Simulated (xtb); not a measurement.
xtb input (GFN2-xTB):

```bash
xtb mol.xyz --gfn 2 --ohess tight --chrg -1 --uhf 1
```
mol.xyz:
```
7

Y     -0.32378954     0.29042444     0.48788194
O     -1.06125891    -1.52798256     0.29144357
H     -1.77340988    -1.61184881    -0.40523650
O     -0.49416142     1.21362417    -1.21597686
H      0.17513561     1.94777926    -1.46500697
O      1.54790709     0.17602173     0.95981436
H      1.88273524    -0.54365828     1.50043782
```

Output:

```
           -------------------------------------------------
          |                Calculation Setup                |
           -------------------------------------------------

molecular fragmentation (1/2 indicates fragments):
1111122
# atoms in fragment 1/2:     5     2
 fragment masses (1/2) :      122.92       17.01
CMA distance (Bohr)    :   4.085
constraining FC (au)   :  0.0500

           -------------------------------------------------
          |                 G F N 2 - x T B                 |
           -------------------------------------------------

        Reference                      10.1021/acs.jctc.8b01176
      * Hamiltonian:
        H0-scaling (s, p, d)           1.850000    2.230000    2.230000
        zeta-weighting                 0.500000
      * Dispersion:
        s8                             2.700000
        a1                             0.520000
        a2                             5.000000
        s9                             5.000000
      * Repulsion:
        kExp                           1.500000    1.000000
        rExp                           1.000000
      * Coulomb:
        alpha                          2.000000
        third order                    shell-resolved
        anisotropic                    true
        a3                             3.000000
        a5                             4.000000
        cn-shift                       1.200000
        cn-exp                         4.000000
        max-rad                        5.000000

          ...................................................
          :                      SETUP                      :
          :.................................................:
          :  # basis functions                  25          :
          :  # atomic orbitals                  24          :
          :  # shells                           12          :
          :  # electrons                        25          :
          :  max. iterations                   250          :
          :  Hamiltonian                  GFN2-xTB          :
          :  restarted?                      false          :
          :  GBSA solvation                  false          :
          :  PC potential                    false          :
          :  electronic temp.          300.0000000     K    :
          :  accuracy                    1.0000000          :
          :  -> integral cutoff          0.2500000E+02      :
          :  -> integral neglect         0.1000000E-07      :
          :  -> SCF convergence          0.1000000E-05 Eh   :
          :  -> wf. convergence          0.1000000E-03 e    :
          :  Broyden damping             0.4000000          :
          :  net charge                         -1          :
          :  unpaired electrons                  1          :
          ...................................................

[...]
     1  39 Y        2   8 O                                       2.0967627 (max)
     2   8 O        3   1 H                                       0.9667249
Refinement of some symmetry elements was terminated before convergence was reached.
Some symmetry elements may remain unidentified.
Molecule has the following symmetry elements: (C3) (S3) (sigma)
It seems to be the C3h point group
     1  39 Y        4   8 O                                       2.0964245
     4   8 O        5   1 H                                       0.9661905 (min)
     1  39 Y        6   8 O                                       2.0956935
     6   8 O        7   1 H                                       0.9666606

 * 2 distinct bonds (by element types)

   Z      Z             #   av. dist./Å        max./Å        min./Å
   1 H    8 O           3     0.9665253     0.9667249     0.9661905
   8 O   39 Y           3     2.0962936     2.0967627     2.0956935

           -------------------------------------------------
          |               Frequency Printout                |
           -------------------------------------------------
 projected vibrational frequencies (cm⁻¹)
eigval :       -0.00    -0.00    -0.00    -0.00     0.00     0.00
eigval :       74.50    87.03    88.09   250.51   264.02   270.92
eigval :      292.11   307.82   308.21   576.20   588.14   591.39
eigval :     3540.33  3544.54  3550.54
 reduced masses (amu)
   1: 26.48   2: 20.12   3: 45.90   4: 53.94   5: 52.92   6: 30.65   7: 41.38   8: 23.49
   9: 23.49  10: 15.19  11:  2.35  12:  2.34  13:  2.52  14: 32.22  15: 32.24  16:  2.32
  17:  3.32  18:  3.31  19:  1.88  20:  1.87  21:  1.87
 IR intensities (km·mol⁻¹)
   1:  1.73   2:  0.81   3:  4.59   4:  5.79   5:  5.62   6:  2.35   7: 31.56   8: 13.65
   9: 13.60  10:  0.01  11: 12.22  12:  0.49  13:410.62  14: 87.68  15: 87.54  16:  5.51
  17:154.35  18:157.64  19:  4.53  20: 32.67  21: 29.12
 Raman intensities (Ä⁴*amu⁻¹)
   1:  0.00   2:  0.00   3:  0.00   4:  0.00   5:  0.00   6:  0.00   7:  0.00   8:  0.00
   9:  0.00  10:  0.00  11:  0.00  12:  0.00  13:  0.00  14:  0.00  15:  0.00  16:  0.00
  17:  0.00  18:  0.00  19:  0.00  20:  0.00  21:  0.00
 output can be read by thermo (or use thermo option).
 writing <g98.out> molden fake output.
 recommended (thermochemical) frequency scaling factor: 1.0
           -------------------------------------------------
          |             Thermodynamic Functions             |
           -------------------------------------------------

c3h symmetry found (for desy threshold:  0.10E+00) used in thermo

          ...................................................
          :                      SETUP                      :
          :.................................................:
          :  # frequencies                          15      :
          :  # imaginary freq.                       0      :
          :  linear?                             false      :
          :  only rotor calc.                    false      :
          :  symmetry                              c3h      :
          :  rotational number                       3      :
          :  scaling factor                  1.0000000      :
          :  rotor cutoff                   50.0000000 cm⁻¹ :
          :  imag. cutoff                  -20.0000000 cm⁻¹ :
          :.................................................:

    mode    ω/cm⁻¹     T·S(HO)/kcal·mol⁻¹    T·S(FR)/kcal·mol⁻¹   T·S(vib)
   ------------------------------------------------------------------------
       1     74.50    -1.20176 ( 83.13%)    -0.93797 ( 16.87%)    -1.15727
       2     87.03    -1.11080 ( 90.18%)    -0.89198 (  9.82%)    -1.08931
       3     88.09    -1.10373 ( 90.60%)    -0.88839 (  9.40%)    -1.08349
       4    250.51    -0.51490 ( 99.84%)    -0.57904 (  0.16%)    -0.51500
       5    264.02    -0.48749 ( 99.87%)    -0.56348 (  0.13%)    -0.48759
       6    270.92    -0.47416 ( 99.88%)    -0.55585 (  0.12%)    -0.47426
       7    292.11    -0.43581 ( 99.91%)    -0.53354 (  0.09%)    -0.43589
   ------------------------------------------------------------------------

   temp. (K)  partition function   enthalpy   heat capacity  entropy
                                   cal/mol     cal/K/mol   cal/K/mol   J/K/mol
 298.15  VIB   201.                 3431.414     18.951     21.759
         ROT  0.448E+05              888.752      2.981     24.266
         INT  0.900E+07             4320.166     21.932     46.025
Note: The following floating-point exceptions are signalling: IEEE_UNDERFLOW_FLAG IEEE_DENORMAL
normal termination of xtb
         TR   0.160E+28             1481.254      4.968     40.701
         TOT                        5801.4202    26.9003    86.7259   362.8611

       T/K    H(0)-H(T)+PV         H(T)/Eh          T*S/Eh         G(T)/Eh
   ------------------------------------------------------------------------
    298.15    0.924515E-02    0.419012E-01    0.412063E-01    0.694924E-03
   ------------------------------------------------------------------------

         :::::::::::::::::::::::::::::::::::::::::::::::::::::
         ::                  THERMODYNAMIC                  ::
         :::::::::::::::::::::::::::::::::::::::::::::::::::::
         :: total free energy         -15.193859136976 Eh   ::
         ::.................................................::
         :: total energy              -15.194554061154 Eh   ::
         :: zero point energy           0.032656044179 Eh   ::
         :: G(RRHO) w/o ZPVE           -0.031961120001 Eh   ::
         :: G(RRHO) contrib.            0.000694924178 Eh   ::
         :::::::::::::::::::::::::::::::::::::::::::::::::::::

optimized geometry written to: xtbopt.xyz

           -------------------------------------------------
          | TOTAL ENERGY              -15.194554061154 Eh   |
          | TOTAL ENTHALPY            -15.152652865433 Eh   |
          | TOTAL FREE ENERGY         -15.193859136976 Eh   |
          | GRADIENT NORM               0.000692205723 Eh/α |
          | HOMO-LUMO GAP               0.240207722761 eV   |
           -------------------------------------------------

------------------------------------------------------------------------
------------------------------------------------------------------------
 total:
 SCF:
 ANC optimizer:
 analytical hessian:
```
